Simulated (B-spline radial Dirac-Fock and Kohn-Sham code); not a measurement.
# Pu⁷⁺: input and output of one calculation

ΔSCF core binding energies without Breit or QED terms, calculated with a B-spline atomic structure program. Keys: rel is the Hamiltonian (dirac, or spin-free x2c and nr, where L3 and M5 stand for the whole 2p and 3d shells), method is hf or an exchange,correlation pair (spin-unpolarised, also for the hole states), nuc the nuclear model, radius_factor scales its radius, rmax is the box in bohr, h the logarithmic mesh step, order the B-spline order, points the quadrature points per cell, c_factor scales the speed of light, and damp, ndamp, maxit and tol steer the iteration. The run stops when the commutator error falls below 10·tol·max(1, Z/10), or the numerical noise floor, and the energy has settled to about 1e-8 Ha; the virial ratio is −V/T.

Input (task.json):

```json
{"items": [{"Z": 94, "q": 7, "cfg": [[1, 0, 2], [2, 0, 2], [2, 1, 6], [3, 0, 2], [3, 1, 6], [3, 2, 10], [4, 0, 2], [4, 1, 6], [4, 2, 10], [4, 3, 14], [5, 0, 2], [5, 1, 6], [5, 2, 10], [5, 3, 3], [6, 0, 2], [6, 1, 4]], "A": 244, "rrms": 5.8948, "do": "settings", "holes": ["K", "L3", "M5"],
  "settings": [{"rel": "dirac", "method": "hf", "nuc": "fermi", "radius_factor": 1.0, "rmax": 45.0, "h": 0.3, "order": 8, "points": 10, "c_factor": 1.0, "maxit": 60, "damp": 0.5, "ndamp": 3, "tol": 1e-08}]}]}
```

Command: `python xray2_run.py task.json out`

Ground-state iterations:

```
iter   energy (Ha)        error
   1   -29628.19908031  3.98e+00
   2   -29642.27934533  5.13e-01
   3   -29644.93452247  1.47e-01
   4   -29645.15328766  5.18e-02
   5   -29645.17824230  1.81e-02
   6   -29645.18103812  4.39e-03
   7   -29645.18126271  3.41e-04
   8   -29645.18126406  8.01e-05
   9   -29645.18126410  1.76e-06
  10   -29645.18126410  2.85e-07
```

The ground state converged in 10 iterations, with total energy -29645.18126 Ha, virial ratio 1.80873 and highest orbital energy -96.30 eV. ΔSCF binding energies: K (1s) 122679.1 eV, L3 (2p3/2) 18222.9 eV, M5 (3d5/2) 3889.9 eV.
